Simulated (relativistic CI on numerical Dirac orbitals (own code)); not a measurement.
Inner-shell lines of Rg108+

These numbers are calculated, not measured: Dirac-Coulomb-Breit CI, KLI orbitals optimised for each configuration, QED by a radiative potential, valence Slater integrals scaled by 0.85 (own radial code, finite nucleus).

CI space: 1s²2s, 1s2s2p, 1s2s3p, 1s2p², 1s2p3p, 1s²2p. Levels of other configurations are missing.

The table holds the strongest lines. The upper levels have an inner-shell vacancy. Auger decay, open to those above the ionisation limit, is not computed, and radiative decays to configurations outside the model are missing too. Absolute energies can be off by a few tenths of a per cent, and at this charge the scaling can make term splittings too narrow, so close lines can change order. LS names give the leading component, which can be well under half, for lower levels too. Brackets number the levels in order of energy.

```csv
E (eV),Upper,Lower,A (s⁻¹),gA (s⁻¹)
151032.5,1s2s2p ⁴P°3/2 [4],1s²2s ²S1/2 [1],6.39e+16,2.56e+17
151104.6,1s2p² ⁴P1/2 [6],1s²2p ²P°1/2 [2],9.90e+16,1.98e+17
151170.8,1s2s2p ⁴P°1/2 [5],1s²2s ²S1/2 [1],3.94e+16,7.87e+16
151222.8,1s2p² ²D5/2 [10],1s²2p ²P°3/2 [3],6.55e+16,3.93e+17
151259.0,1s2p² ⁴P3/2 [11],1s²2p ²P°3/2 [3],6.55e+16,2.62e+17
151287.9,1s2p² ²P1/2 [13],1s²2p ²P°3/2 [3],6.60e+16,1.32e+17
162376.7,1s2p² ⁴P3/2 [11],1s²2p ²P°1/2 [2],4.87e+16,1.95e+17
162405.5,1s2p² ²P1/2 [13],1s²2p ²P°1/2 [2],9.73e+16,1.95e+17
162594.7,1s2s2p ²P°3/2 [9],1s²2s ²S1/2 [1],6.90e+16,2.76e+17
162648.5,1s2p² ²D3/2 [14],1s²2p ²P°1/2 [2],4.88e+16,1.95e+17
162678.9,1s2s2p ²P°1/2 [12],1s²2s ²S1/2 [1],9.38e+16,1.88e+17
162754.9,1s2p² ⁴P5/2 [16],1s²2p ²P°3/2 [3],2.45e+16,1.47e+17
162839.9,1s2p² ²P3/2 [17],1s²2p ²P°3/2 [3],1.46e+17,5.84e+17
162899.5,1s2p² ²S1/2 [18],1s²2p ²P°3/2 [3],7.33e+16,1.47e+17
162973.4,1s2s2p ²P°3/2 [15],1s²2s ²S1/2 [1],2.80e+16,1.12e+17
182669.2,1s2p3p ²D5/2 [33],1s²2p ²P°3/2 [3],1.20e+16,7.21e+16
185630.6,1s2p3p ²D3/2 [29],1s²2p ²P°1/2 [2],1.72e+16,6.87e+16
185894.7,1s2s3p ²P°3/2 [26],1s²2s ²S1/2 [1],1.76e+16,7.05e+16
186107.0,1s2p3p ⁴P5/2 [39],1s²2p ²P°3/2 [3],1.74e+16,1.04e+17
186142.0,1s2p3p ²D5/2 [41],1s²2p ²P°3/2 [3],1.13e+16,6.80e+16
```

Timing: the calculation behind this needed 0.48 s of wall time on one thread (processor not recorded).
